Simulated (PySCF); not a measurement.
Computed IR spectrum (relative IR intensity) of a molecule C₄H₄N₂. The structure is a stationary point at PBE-D3(BJ)/def2-SVP. Other conformers were not sampled. The numbers are results of PBE-D3(BJ)/def2-SVP (PySCF), not measurements. Harmonic, unscaled wavenumbers; measured C–H stretches usually lie a few per cent lower, while at this level the other bands can fall on either side of the measured ones.

ν (cm⁻¹): 225 (m), 360 (w), 741 (m), 871 (m), 905 (w), 920 (vs), 944 (s), 969 (m), 1162 (s), 1252 (m), 1298 (s), 1338 (m), 1464 (m), 1570 (w), 1668 (vw), 3119 (w), 3132 (m) (against the strongest line: vs over 80 %, s over 45 %, m over 15 %, w over 4 %, vw less)

Task: Identify the compound among the candidates.
A) N#CC1=NCC1
B) C=C1N=CC=N1
C) C=C/C=N/C#N
D) C=C/N=C\C#N

Result: B, C=C1N=CC=N1
